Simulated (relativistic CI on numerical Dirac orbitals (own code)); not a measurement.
**One change at a time: Rn LX**

Base calculation: Dirac-Coulomb-Breit CI, orbitals from a KLI potential per configuration, model QED (radiative potential, 1s self-energy scaled to tabulated hydrogen-like ionisation energies), unscaled Slater integrals.

CI space (outside the closed core [Ne]): 3s2.3p6.3d9, 3s2.3p5.3d10, 3s.3p6.3d10, 3s2.3p6.3d8.4s, 3s2.3p6.3d8.4p, 3s2.3p4.3d10.4s, 3s2.3p6.3d8.4d, 3s2.3p4.3d10.4p, 3s2.3p5.3d9.4s, 3s2.3p6.3d8.4f, 3s2.3p4.3d10.4d, 3s2.3p5.3d9.4p, 3s.3p5.3d10.4s, 3s2.3p6.3d7.4s2, 3s.3p5.3d10.4p, 3s2.3p5.3d9.4d. Levels of other configurations are missing.

Variants: (1) P86 correlation estimate; (2) Breit term removed. Shifts of the energy above 3s2.3p6.3d9 2D_5/2, in eV, for the lowest level and the first level of each name with at least 55 % of one term (blank where a level changes its place among those of its configuration and J or its character, or is not in the variant):

| Level | Base | Δ(1) | Δ(2) |
| --- | --- | --- | --- |
| 3s2.3p6.3d9 2D_5/2 | 0.00 | 0.00 | 0.00 |
| 3s2.3p6.3d9 2D_3/2 | 137.72 | 0.00 | +2.49 |
| 3s2.3p5.3d10 2P°_3/2 | 608.70 | +0.33 | +4.40 |
| 3s2.3p5.3d10 2P°_1/2 | 1266.41 | +0.33 | +11.04 |
| 3s.3p6.3d10 2S_1/2 | 1574.28 | +0.50 | +4.56 |
| 3s2.3p6.3d8.4s 4F_9/2 | 2351.08 | +1.76 | +2.02 |
| 3s2.3p6.3d8.4s 2F_7/2 | 2354.91 | +1.76 | +1.82 |
| 3s2.3p6.3d8.4s 4F_7/2 | 2488.00 | +1.76 | +4.20 |
| 3s2.3p6.3d8.4s 4F_5/2 | 2489.06 | +1.76 | +3.99 |
| 3s2.3p6.3d8.4s 2G_9/2 | 2505.69 | +1.76 | +5.38 |
| 3s2.3p6.3d8.4s 2G_7/2 | 2506.64 | +1.76 | +5.12 |
| 3s2.3p6.3d8.4s 2P_1/2 | 2509.05 | +1.76 | +2.57 |
| 3s2.3p6.3d8.4p 2P°_1/2 | 2513.98 | +1.84 | -2.87 |
| 3s2.3p6.3d8.4p 2H°_9/2 | 2630.78 | +1.84 | +3.35 |

At this charge energies of transitions that change n are usually good to better than 1 %, and those within a shell (Δn = 0) to a few per cent.

Ionisation energy from the two ground configurations alone: base 6317.87 eV; P86 correlation estimate 6320.15 eV; Breit term removed 6323.72 eV. The NIST ASD value (theoretical) is 6318 eV.

LS names give the leading component of a level, which can be under half, so a name can repeat, a term be missing and a line seem to break the LS rules.

Run times: 3 timed runs behind this took 0.54 to 0.74 s of wall time each, on one thread (processor not recorded).
